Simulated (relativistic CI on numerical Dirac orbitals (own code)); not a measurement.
# Pa²¹⁺: q coefficients and field-shift factors

These numbers are calculated, not measured: Dirac-Coulomb-Breit CI, KLI orbitals optimised for each configuration, derivatives by finite differences, unscaled Slater integrals, QED left out (own radial code, finite nucleus).

CI space (outside the closed core [Kr] 4d10 4f14 5s2): 5p6 5d2, 5p6 5d 5f, 5p5 5d3, 5p6 5f2, 5p6 5d 6s, 5p6 5d 6p, 5p6 6s2. Double excitations out of closed p, d and f shells are left out; levels of such configurations are missing from the list, as are those of other unlisted configurations, and high levels can miss mixing partners.

With x = (α/α₀)² − 1 an excitation energy changes as ω = ω₀ + qx; K = 2q/ω₀ is the relative enhancement. Terms are leading LS components, so labels can repeat. The field-shift factor is F = δν/δ⟨r²⟩ for the transition from the lowest level.

Lowest level 5p6 5d2 3F_2.

```tsv
Level	ω₀ (cm⁻¹)	q (cm⁻¹)	F (GHz/fm²)
5p6 5d2 3P_0	36681	3949	1.2
5p6 5d2 3F_3	72927	78050	7.86
5p6 5d2 3P_2	90838	77230	8.6
5p6 5d2 3P_1	96605	78230	8.51
5p6 5d2 1G_4	97327	81650	8.79
5p6 5d2 3F_4	161936	153300	16.1
5p6 5d2 3P_2	173130	156700	17.2
5p6 5d2 1S_0	214638	152600	17.9
5p5 5d3 5F°_2	758487	42210	31.2
5p5 5d3 5D°_1	764380	48010	31.3
5p5 5d3 5D°_0	773415	46650	31.6
5p5 5d3 3F°_3	783488	44990	31.9
5p5 5d3 5D°_3	814702	111000	38.6
```

At this charge energies of transitions that change n are usually good to better than 1 %, and those within a shell (Δn = 0) to a few per cent. Terms inside the open d or f shell come out 10 to 20 % too wide with unscaled integrals.

(1) Which transition from the lowest level has the largest |K|?

Answers

(1) 5p6 5d2 3F_3 at 72927 cm⁻¹, K = 2.14.
